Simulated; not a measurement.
Values are calculated unless marked as measured or tabulated.
All-electron atom: the rubidium ion Rb+ in [Kr].

Level of theory: Dirac Kohn-Sham, PBEsol, spin-unpolarised, spherical densities, point nucleus (a radial shooting solver on a logarithmic mesh with Libxc functionals).

Energy parts (eV):
part                       energy
total                  -81074.956
kinetic                 83377.620
electron-nucleus      -195609.985
Hartree                 33846.361
exchange-correlation    -2688.951

Orbitals (lengths in bohr, moments of r in powers of bohr; r(max) is where P^2 peaks):
orbital  occ.  eigenvalue (eV)   r(max)   <1/r>     <r^2>  small-component weight
1s1/2       2        -15023.05  0.02630   37.86  0.002189                1.80e-02
2s1/2       2        -2011.585   0.1497   8.498   0.03727                3.61e-03
2p1/2       2        -1825.413   0.1173   8.470   0.02848                3.60e-03
2p3/2       4        -1764.697   0.1207   8.158   0.02990                3.51e-03
3s1/2       2        -303.1627   0.4513   2.822    0.2999                8.96e-04
3p1/2       2        -236.4914   0.4407   2.710    0.3066                8.45e-04
3p3/2       4        -227.3626   0.4496   2.635    0.3191                8.19e-04
3d3/2       4        -110.6087   0.3913   2.402    0.3357                7.02e-04
3d5/2       6        -109.0585   0.3940   2.382    0.3405                6.95e-04
4s1/2       2         -37.6069    1.260  0.9237     2.408                1.56e-04
4p1/2       2         -22.2429    1.407  0.7869     3.300                1.17e-04
4p3/2       4         -21.3495    1.436  0.7675     3.447                1.12e-04

The highest occupied level is 4p3/2 at -21.350 eV. The density falls to 0.001 e/bohr^3 at r = 3.63 bohr. For comparison, the ionisation energy in NIST's Atomic Spectra Database is 27.290 eV (measured). In exact Kohn-Sham theory the highest level is minus the ionisation energy, but local and semilocal functionals leave it too shallow, through self-interaction and a potential that decays too fast; potentials with the right tail come closer. Summed over all electrons, <r^2> = 31.33 bohr^2, which gives a Langevin (diamagnetic) susceptibility term of -24.8 x 10^-6 cm^3/mol.

Cost: the run behind this took 0.1 s of wall time on one thread (processor not recorded).
